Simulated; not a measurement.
Species: Cn. Configuration: [Rn] 5f14 6d10 7d2 (a chosen configuration; the ground configuration is not known).

Calculated with a radial shooting solver on a logarithmic mesh with Libxc functionals: scalar-relativistic Kohn-Sham, LDA (Slater exchange, VWN5 correlation), spin-polarised, spherical densities, finite nucleus; open shells are filled with parallel spins first (spin-orbit coupling, left out, can overturn this in heavy ions); Fermi nuclear charge, rms radius 6.07 fm (estimated from 0.836 A^(1/3) + 0.57 fm).

Energy parts (eV):
part                       energy
total                 -1275831.68
kinetic                1687354.00
electron-nucleus      -3398951.86
Hartree                 453738.96
exchange-correlation    -17972.78

Orbitals (lengths in bohr, moments of r in powers of bohr; r(90%) holds 90 % of the orbital's charge):
1s up: occ. 1; eigenvalue (eV) -192019.2; <1/r> 186.9; <r> 0.009816; <r^4> 6.236e-08; r(90%) 0.0187
1s down: occ. 1; eigenvalue (eV) -192019.2; <1/r> 186.9; <r> 0.009816; <r^4> 6.236e-08; r(90%) 0.0187
2s up: occ. 1; eigenvalue (eV) -39091.71; <1/r> 44.13; <r> 0.04122; <r^4> 7.589e-06; r(90%) 0.0653
2s down: occ. 1; eigenvalue (eV) -39091.71; <1/r> 44.13; <r> 0.04122; <r^4> 7.589e-06; r(90%) 0.0653
2p up: occ. 3; eigenvalue (eV) -29393.05; <1/r> 31.37; <r> 0.04157; <r^4> 9.219e-06; r(90%) 0.0685
2p down: occ. 3; eigenvalue (eV) -29393.05; <1/r> 31.37; <r> 0.04157; <r^4> 9.219e-06; r(90%) 0.0685
3s up: occ. 1; eigenvalue (eV) -10477.44; <1/r> 15.72; <r> 0.1077; <r^4> 0.0002705; r(90%) 0.159
3s down: occ. 1; eigenvalue (eV) -10477.44; <1/r> 15.72; <r> 0.1077; <r^4> 0.0002705; r(90%) 0.159
3p up: occ. 3; eigenvalue (eV) -7890.256; <1/r> 12.28; <r> 0.1173; <r^4> 0.0004019; r(90%) 0.176
3p down: occ. 3; eigenvalue (eV) -7890.255; <1/r> 12.28; <r> 0.1173; <r^4> 0.0004019; r(90%) 0.176
3d up: occ. 5; eigenvalue (eV) -6315.540; <1/r> 11.04; <r> 0.1083; <r^4> 0.0003246; r(90%) 0.167
3d down: occ. 5; eigenvalue (eV) -6315.538; <1/r> 11.04; <r> 0.1083; <r^4> 0.0003246; r(90%) 0.167
4s up: occ. 1; eigenvalue (eV) -2992.753; <1/r> 6.873; <r> 0.2296; <r^4> 0.005052; r(90%) 0.328
4s down: occ. 1; eigenvalue (eV) -2992.751; <1/r> 6.873; <r> 0.2296; <r^4> 0.005052; r(90%) 0.328
4p up: occ. 3; eigenvalue (eV) -2155.568; <1/r> 5.578; <r> 0.2579; <r^4> 0.008229; r(90%) 0.371
4p down: occ. 3; eigenvalue (eV) -2155.566; <1/r> 5.578; <r> 0.2579; <r^4> 0.008229; r(90%) 0.371
4d up: occ. 5; eigenvalue (eV) -1556.893; <1/r> 4.988; <r> 0.2664; <r^4> 0.01002; r(90%) 0.392
4d down: occ. 5; eigenvalue (eV) -1556.891; <1/r> 4.988; <r> 0.2664; <r^4> 0.01002; r(90%) 0.392
4f up: occ. 7; eigenvalue (eV) -1000.553; <1/r> 4.628; <r> 0.2528; <r^4> 0.009105; r(90%) 0.384
4f down: occ. 7; eigenvalue (eV) -1000.551; <1/r> 4.628; <r> 0.2528; <r^4> 0.009105; r(90%) 0.384
5s up: occ. 1; eigenvalue (eV) -779.8279; <1/r> 3.261; <r> 0.4528; <r^4> 0.07287; r(90%) 0.637
5s down: occ. 1; eigenvalue (eV) -779.8241; <1/r> 3.261; <r> 0.4528; <r^4> 0.07287; r(90%) 0.637
5p up: occ. 3; eigenvalue (eV) -500.4219; <1/r> 2.661; <r> 0.5245; <r^4> 0.1339; r(90%) 0.742
5p down: occ. 3; eigenvalue (eV) -500.4182; <1/r> 2.661; <r> 0.5245; <r^4> 0.1339; r(90%) 0.742
5d up: occ. 5; eigenvalue (eV) -282.5137; <1/r> 2.270; <r> 0.5922; <r^4> 0.2306; r(90%) 0.853
5d down: occ. 5; eigenvalue (eV) -282.5097; <1/r> 2.270; <r> 0.5922; <r^4> 0.2306; r(90%) 0.853
6s up: occ. 1; eigenvalue (eV) -146.9255; <1/r> 1.478; <r> 0.9268; <r^4> 1.282; r(90%) 1.30
6s down: occ. 1; eigenvalue (eV) -146.9133; <1/r> 1.478; <r> 0.9268; <r^4> 1.282; r(90%) 1.30
5f up: occ. 7; eigenvalue (eV) -83.5060; <1/r> 1.829; <r> 0.7096; <r^4> 0.5751; r(90%) 1.07
5f down: occ. 7; eigenvalue (eV) -83.4996; <1/r> 1.829; <r> 0.7096; <r^4> 0.5750; r(90%) 1.07
6p up: occ. 3; eigenvalue (eV) -72.3003; <1/r> 1.132; <r> 1.164; <r^4> 3.346; r(90%) 1.66
6p down: occ. 3; eigenvalue (eV) -72.2834; <1/r> 1.132; <r> 1.164; <r^4> 3.346; r(90%) 1.66
6d up: occ. 5; eigenvalue (eV) -18.5761; <1/r> 0.7715; <r> 1.672; <r^4> 17.38; r(90%) 2.51
6d down: occ. 5; eigenvalue (eV) -18.5420; <1/r> 0.7725; <r> 1.668; <r^4> 17.05; r(90%) 2.50
7s up: occ. 0; eigenvalue (eV) -18.4880; <1/r> 0.5578; <r> 2.280; <r^4> 50.69; r(90%) 3.28
7s down: occ. 0; eigenvalue (eV) -18.3938; <1/r> 0.5606; <r> 2.267; <r^4> 49.03; r(90%) 3.26
7p up: occ. 0; eigenvalue (eV) -7.0596; <1/r> 0.3666; <r> 3.405; <r^4> 277.2; r(90%) 5.05
7p down: occ. 0; eigenvalue (eV) -6.6858; <1/r> 0.3757; <r> 3.325; <r^4> 250.5; r(90%) 4.91
7d up: occ. 2; eigenvalue (eV) -1.3532; <1/r> 0.1747; <r> 6.946; <r^4> 4778; r(90%) 10.3
7d down: occ. 0; eigenvalue (eV) -0.7680; <1/r> 0.1600; <r> 7.732; <r^4> 8281; r(90%) 11.9

The highest occupied level is 7d up at -1.353 eV. The configuration is held as typed, so some empty levels lie below it. The density falls to 0.001 e/bohr^3 at r = 5.12 bohr. Spin moment in Bohr magnetons: 2. The spin density at the nucleus is -1.354 e/bohr^3 (1s -0.034, 2s -0.150, 3s 0.045, 4s 0.063, 5s -0.019, 6s -1.259).

Cost: the run behind this took 0.4 s (wall time) on one thread (processor not recorded).
